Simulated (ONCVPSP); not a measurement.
## Logarithmic derivatives: chromium, ONCV

ONCVPSP 4.0.1 input, shortened (lines: element, Z, core and valence counts, functional; n l f; lmax; l rc ep ncon nbas qcut; lloc lpopt rc5 dvloc0; l nproj debl; icmod fcfact rcfact), PBE, scalar-relativistic:

```
  Cr 24.00    3    4        4      upf
    1    0    2.00
    2    0    2.00
    2    1    6.00
    3    0    2.00
    3    1    6.00
    3    2    5.50
    4    0    0.50
    3
    0    1.45    0.00    4    8    7.10
    1    1.20    0.00    4    9   10.50
    2    2.15    0.00    4    9    8.10
    3    2.25    0.07    3    6    4.30
    4    5    0.80    0.00
    0    2    0.70
    1    2    0.90
    2    2    2.30
    3    3    3.20
    3    4.00    1.55
```

In the p channel the program set the typed energies aside and used -1.623, 0.250 Ha.

The phase is arctan(r·R′/R) of the radial function R(r), unwrapped; energies in Ha, scanned from -4 to 5 Ha. A pole is an energy at which the radial function vanishes at the test radius. The pseudo phase is shifted by a multiple of π to meet the all-electron one at the reference energy, and phase errors are pseudo minus all-electron; the curves can meet again beyond the range given. Levels narrower than the energy grid can be missing from the lists of poles.

**Question.** For each channel, where are the poles, and over which energies does the pseudopotential scatter like the atom?

**Answer.**

| channel | radius (bohr) | reference energy (Ha) | poles, all-electron | poles, pseudo | unbroken range about the reference energy with phases within 0.05 rad | phase error 1 Ha above the reference energy (rad) |
| --- | --- | --- | --- | --- | --- | --- |
| s | 1.47 | -0.14 | -2.08 | -2.08 | the whole range | -0.000 |
| p | 1.22 | -1.62 | 0.20 | 0.20 | the whole range | -0.000 |
| d | 2.18 | -0.07 | 0.17, 3.50 | 0.17, 3.49 | the whole range | -0.005 |
| f | 2.28 | 0.07 | 3.00 | 3.00 | the whole range | -0.000 |

Phases in the d channel:

```csv
E (Ha),all-electron,pseudo
-3.98,1.380,1.380
-3.74,1.373,1.373
-3.50,1.366,1.365
-3.26,1.357,1.357
-3.02,1.347,1.347
-2.78,1.336,1.336
-2.54,1.323,1.323
-2.30,1.308,1.307
-2.06,1.289,1.289
-1.82,1.267,1.266
-1.58,1.238,1.237
-1.34,1.200,1.199
-1.10,1.145,1.144
-0.86,1.058,1.056
-0.62,0.888,0.887
-0.38,0.417,0.415
-0.14,-0.846,-0.846
0.10,-1.486,-1.487
0.34,-1.736,-1.737
0.58,-1.927,-1.929
0.82,-2.171,-2.175
1.06,-2.605,-2.611
1.30,-3.330,-3.337
1.54,-3.928,-3.930
1.78,-4.229,-4.230
2.02,-4.389,-4.389
2.26,-4.486,-4.486
2.50,-4.553,-4.553
2.74,-4.603,-4.603
2.98,-4.643,-4.643
3.22,-4.676,-4.677
3.46,-4.707,-4.708
3.70,-4.736,-4.738
3.94,-4.765,-4.768
4.18,-4.796,-4.801
4.42,-4.832,-4.840
4.66,-4.877,-4.890
4.90,-4.938,-4.962
```

Cost: the ONCVPSP run behind this took 4.6 s on one thread (processor not recorded).
